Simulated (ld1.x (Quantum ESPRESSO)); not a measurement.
Building the ultrasoft potential for zirconium (PBEsol, scalar-relativistic).

ld1.x (Quantum ESPRESSO) 7.5 input, shortened:

```
&input
   title='Zr', zed=40., rel=1, dft='PBESOL', iswitch=3,
   config='[Kr] 4d2 5s1.75 5p0.25'
 /
 &inputp
   pseudotype=3, tm=.true., lloc=-1, rcloc=2.80,
   nlcc=.true., new_core_ps=.true.
 /
6
5S  1  0   1.75   0.00  2.80  3.70  0.0
5S  1  0   0.00   0.45  2.80  3.70  0.0
5P  2  1   0.25   0.00  2.60  3.25  0.0
5P  2  1   0.00   3.50  2.60  3.25  0.0
4D  3  2   2.00   0.00  1.95  2.15  0.0
4D  3  2   0.00   1.55  1.95  2.15  0.0
 &test
   configts(1)='4d2 5s1.75 5p0.25'
 /
```

All-electron outer shells of the reference configuration (PBEsol, scalar-relativistic, ld1.x):

```
shell  level (eV)  outermost node (bohr)  outermost maximum (bohr)
   4s      -54.78                   0.55                      1.08
   4p      -32.75                   0.56                      1.17
   5s       -4.66                   1.47                      3.15
   4d       -3.89                   0.58                      1.61
   5p       -1.61                   1.70                      4.10
```

Calculated quality:

| Quantity | Value |
| --- | --- |
| Configuration tests | test run stopped at test 3 of 7 (negative rho) |
| Lowest eigenvalue of the overlap operator | 0.35 (s channel) |

A Bessel basis up to 400 Ry misses an occupied level by 0.16 Ry, so cutoffs and ghosts were not judged.

Generation and tests took about 1.2 s on one core of a shared server CPU.
